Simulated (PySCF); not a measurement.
Compound: C9H5N.
SMILES: `C#Cc1cccc(C#N)c1`

Computed, not measured: PySCF 2.14.0, density-fitted response routines, TDDFT PBE0/def2-SVPD, vertical, gas phase, core orbitals frozen in the response. Isolated species at its GFN2-xTB geometry, gas phase.

Each state is given a Gaussian of 0.25 eV full width at half maximum, with ε(max) = 2.175×10⁸ f / Δν̃ (Δν̃ the width in cm⁻¹). The width is an assumption, not a result. The curve ends short of the highest state used, and states not computed would add to its high-energy end.

```json
{"λ (nm)": "211.7", "ε (L mol⁻¹ cm⁻¹)": "60652"}
{"λ (nm)": "214.2", "ε (L mol⁻¹ cm⁻¹)": "61928"}
{"λ (nm)": "216.7", "ε (L mol⁻¹ cm⁻¹)": "43339"}
{"λ (nm)": "219.2", "ε (L mol⁻¹ cm⁻¹)": "20969"}
{"λ (nm)": "221.7", "ε (L mol⁻¹ cm⁻¹)": "7175"}
{"λ (nm)": "224.2", "ε (L mol⁻¹ cm⁻¹)": "1851"}
{"λ (nm)": "226.6", "ε (L mol⁻¹ cm⁻¹)": "786"}
{"λ (nm)": "229.1", "ε (L mol⁻¹ cm⁻¹)": "1828"}
{"λ (nm)": "231.6", "ε (L mol⁻¹ cm⁻¹)": "5172"}
{"λ (nm)": "234.1", "ε (L mol⁻¹ cm⁻¹)": "10934"}
{"λ (nm)": "236.6", "ε (L mol⁻¹ cm⁻¹)": "17199"}
{"λ (nm)": "239.1", "ε (L mol⁻¹ cm⁻¹)": "20473"}
{"λ (nm)": "241.6", "ε (L mol⁻¹ cm⁻¹)": "18760"}
{"λ (nm)": "244.1", "ε (L mol⁻¹ cm⁻¹)": "13454"}
{"λ (nm)": "246.6", "ε (L mol⁻¹ cm⁻¹)": "7699"}
{"λ (nm)": "249.1", "ε (L mol⁻¹ cm⁻¹)": "3676"}
{"λ (nm)": "251.6", "ε (L mol⁻¹ cm⁻¹)": "1750"}
{"λ (nm)": "254.0", "ε (L mol⁻¹ cm⁻¹)": "1292"}
{"λ (nm)": "256.5", "ε (L mol⁻¹ cm⁻¹)": "1524"}
{"λ (nm)": "259.0", "ε (L mol⁻¹ cm⁻¹)": "1902"}
{"λ (nm)": "261.5", "ε (L mol⁻¹ cm⁻¹)": "2060"}
{"λ (nm)": "264.0", "ε (L mol⁻¹ cm⁻¹)": "1877"}
{"λ (nm)": "266.5", "ε (L mol⁻¹ cm⁻¹)": "1441"}
{"λ (nm)": "269.0", "ε (L mol⁻¹ cm⁻¹)": "941"}
{"λ (nm)": "271.5", "ε (L mol⁻¹ cm⁻¹)": "527"}
{"λ (nm)": "274.0", "ε (L mol⁻¹ cm⁻¹)": "255"}
{"λ (nm)": "276.5", "ε (L mol⁻¹ cm⁻¹)": "108"}
{"λ (nm)": "278.9", "ε (L mol⁻¹ cm⁻¹)": "42"}
{"λ (nm)": "281.4", "ε (L mol⁻¹ cm⁻¹)": "14"}
{"λ (nm)": "283.9", "ε (L mol⁻¹ cm⁻¹)": "4"}
```

Question: Locate the maxima and give the states behind the curve.

Answer: 261 nm (4.74 eV), ε about 2100, made up of S1 (100%); 240 nm (5.18 eV), ε about 21000, made up of S2 (100%); 213 nm (5.82 eV), ε about 64000, made up of S4 (98%) (ε in L mol⁻¹ cm⁻¹; maxima over ε = 5, shares over 10%). The states used: S1 4.74 eV (f 0.019); S2 5.18 eV (f 0.190); S3 5.32 eV (f 0.0000); S4 5.81 eV (f 0.586); S5 5.91 eV (f 0.0003); S6 6.07 eV (f 0.161); S7 6.42 eV (f 0.0000); S8 6.46 eV (f 0.0000).

Question: What would ε be at 5.82 eV, the highest of these maxima, with half the width (0.125 eV)?

Answer: About 126000 L mol⁻¹ cm⁻¹ against 64200, a factor of about 1.96; a lone state at its own centre would give exactly 2.

Question: On this curve, what absorbance would a 10⁻⁴ mol/L sample give at 254 nm over a 1 cm path?

Answer: 254 nm is 4.881 eV, where ε is about 1300 L mol⁻¹ cm⁻¹, so A = ε c l ≈ 0.13 (Beer–Lambert, with the gas-phase spectrum and the assumed width).

Question: Coming from long wavelengths, where does ε first pass 100 L mol⁻¹ cm⁻¹?

Answer: At about 277 nm (4.48 eV), 0.26 eV below S1.

Hardware: Intel Xeon at 2.50 GHz, one thread, shared host. Cost: 2.1 min of wall time, 0.96 GiB resident at most.
